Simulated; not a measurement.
Starting geometry of a relaxation: LaCl3 (intended: bonds La1–Cl2, La1–Cl3, La1–Cl4), every atom displaced at random, sigma 0.10 A.

```xyz
4

La     0.0585     0.0291    -0.0387
Cl    -2.2386    -1.4869    -0.2884
Cl     0.0435     2.4720    -0.7858
Cl     2.1366    -1.0143     1.1129
```
Charge 0, spin multiplicity 3.

Calculation: PBE0/def2-TZVP with def2 ECPs, unrestricted.

After 6 energy evaluations the energy has fallen by 1.41 kcal/mol and the intended bonds are there. The end point (C2v): minimum.

Final geometry:
```xyz
4

La     0.0784     0.0521     0.0097
Cl    -2.1789    -1.4575    -0.2917
Cl    -0.0553     2.5570    -0.8661
Cl     2.1558    -1.1516     1.1481
```

Another start of this set ends 12.6 kcal/mol lower at this level (same bonds by the distance rule, though two Cl atoms have drawn close together; that end against this one: Cl–La 2.61/2.79/2.80 against 2.66/2.73 Å; sorted bond angles differing by up to 60°, perhaps another electronic state; Cs). At the end point <S²> = 2.01. Spin–orbit coupling is left out, which matters for heavy atoms. The multiplicity was held at 3, so this is an excited state: the ground state of LaCl3 is a closed-shell singlet (La³⁺ with three Cl⁻), which was not computed here. Bonds are judged by distance (1.2 times the sum of covalent radii, 1.32 for bridging hydrogen, 1.5 where pieces are held stiffly; atoms across a flat four-ring of two O, N, S or halogen bridges, and doubly bridged s-block atoms, are not joined).
